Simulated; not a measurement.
Reactions of `CB[SiH2][AlH2]`.

Calculated with an electronic-structure code (gas phase, PBE0-D4/def2-TZVP geometries, no zero-point term in ΔE). CCSD(T)/CBS is the MP2 limit (def2-TZVPP, def2-QZVPP) plus CCSD(T) − MP2 in def2-TZVPP, frozen cores. This one scheme is used for every species. DFT in def2-TZVPP. Elements past krypton have def2 core potentials. For Te outer-core shells are correlated without core-valence functions, which leaves a few kJ/mol of doubt a bond. One conformer a species, not always the lowest. Close contacts that the SMILES don't draw, and that count in the energies: Al···Te 2.86 Å in `O=C[Te][SiH2][AlH2]`.

| reaction | PBE0-D4 (kJ/mol) | B2PLYP (kJ/mol) | ωB97M-V (kJ/mol) | CCSD(T)/CBS(def2) (kJ/mol) |
| --- | --- | --- | --- | --- |
| `CB[SiH2][AlH2]` + `C=CF` → `C=C(F)[SiH2][AlH2]` + `BC` | 12 | 2 | 0 | 2 |
| `CB[SiH2][AlH2]` + CH₃SH → `CB[SiH2]SC` + `[AlH3]` | -31 | -39 | -45 | -40 |
| `CB[SiH2][AlH2]` + `[CH2]1[NH][AlH]1` → `[AlH2][N]1[CH2][AlH]1` + `CB[SiH3]` | -75 | -98 | -96 | -92 |
| `CB[SiH2][AlH2]` + `C=N` → `C=[N][AlH2]` + `CB[SiH3]` | -52 | -73 | -71 | -62 |
| `CB[SiH2][AlH2]` + H₂S → `CB[SiH2]S` + `[AlH3]` | -30 | -40 | -44 | -39 |
| `CB[SiH2][AlH2]` + H₂S → `[AlH2][SiH2]S` + `BC` | -51 | -60 | -60 | -58 |
| `CB[SiH2][AlH2]` + `O=C[TeH]` → `O=C[Te][SiH2][AlH2]` + `BC` | -89 | -84 | -92 | -96 |
| `CB[SiH2][AlH2]` + H₂ → `BC` + `[AlH2][SiH3]` | -15 | -31 | -27 | -22 |

Largest T1 diagnostic: 0.016, for `O=C[TeH]`.

Wall times of runs on species here (2 to 14 atoms): PBE0-D4/def2-TZVPP single point (19 runs), 0.05 to 5.5 s each; PBE0-D4/def2-TZVP vibrational analysis (18 runs), 0.15 s to 4.4 min each. They ran on 2 to 4 threads of various Arm Neoverse and Intel Xeon processors (where recorded). Some hosts were shared, so the times are rough. The program was a development build.
